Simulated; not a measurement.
Reactions of C2H4AlI (`[I][Al]1[CH2][CH2]1`).

Calculated with an electronic-structure code (gas phase, PBE0-D4/def2-TZVP geometries, no zero-point term in ΔE). CCSD(T)/CBS adds triple-zeta CCSD(T) − MP2 to the extrapolated MP2 energy (def2 sets, frozen cores). This one scheme is used for every species. Functionals use def2-TZVPP. def2 core potentials past Kr. For Br, I outer-core shells are correlated without core-valence functions, which leaves a few kJ/mol of doubt a bond. Scalar relativity is left out up to krypton. One conformer a species, not always the lowest. Close contacts that the SMILES don't draw, and that count in the energies: Al···I 2.87 Å in `I[CH2][Al]1[CH2][CH2]1`; I···B 2.50 Å in `BCI`.

```
                                                                         reaction  CCSD(T)/CBS(def2) (eV)
                   `[I][Al]1[CH2][CH2]1` + propane → `[CH2]1[CH2][AlH]1` + `CCCI`                    1.96
      `[I][Al]1[CH2][CH2]1` + `CC[SiH2]N` → `[NH2][Al]1[CH2][CH2]1` + `CC[SiH2]I`                    0.22
                `[I][Al]1[CH2][CH2]1` + `BCCI` → `I[CH2][Al]1[CH2][CH2]1` + `BCI`                       ?
    `[I][Al]1[CH2][CH2]1` + `Br[SiH]1BC1` → `[Br][Al]1[CH2][CH2]1` + `I[SiH]1BC1`                    0.00
                  `[I][Al]1[CH2][CH2]1` + `CCF` → `[CH3][Al]1[CH2][CH2]1` + `FCI`                    1.80
                    `[I][Al]1[CH2][CH2]1` + `C=N` → `N=[CH][Al]1[CH2][CH2]1` + HI                    1.77
  `[I][Al]1[CH2][CH2]1` + `N=[CH][AlH2]` → `N=[CH][Al]1[CH2][CH2]1` + `[AlH2][I]`                       ?
`[I][Al]1[CH2][CH2]1` + `[SiH3][AlH][Br]` → `[SiH3][AlH][Al]1[CH2][CH2]1` + `BrI`                    3.40
```

Fill in the missing values. (Best estimate.)

Computed: `[I][Al]1[CH2][CH2]1` + `BCCI` → `I[CH2][Al]1[CH2][CH2]1` + `BCI`: +1.16 eV; `[I][Al]1[CH2][CH2]1` + `N=[CH][AlH2]` → `N=[CH][Al]1[CH2][CH2]1` + `[AlH2][I]`: -0.03 eV.

Largest T1 diagnostic: 0.017, for `[SiH3][AlH][Al]1[CH2][CH2]1`.

Wall times of runs on species here (2 to 13 atoms): PBE0-D4/def2-TZVPP single point (24 runs), 0.35 to 7.5 s each; PBE0-D4/def2-TZVP relaxation (24 runs), 2 to 65 s each; CCSD(T)/def2-TZVPP single point (24 runs), 0.8 s to 8 min each; PBE0-D4/def2-TZVP vibrational analysis (20 runs), 3.6 s to 4.9 min each. They ran on 2 to 4 threads of various AMD EPYC, Arm Neoverse and Intel Xeon processors (where recorded). Some hosts were shared, and the program was a development build.
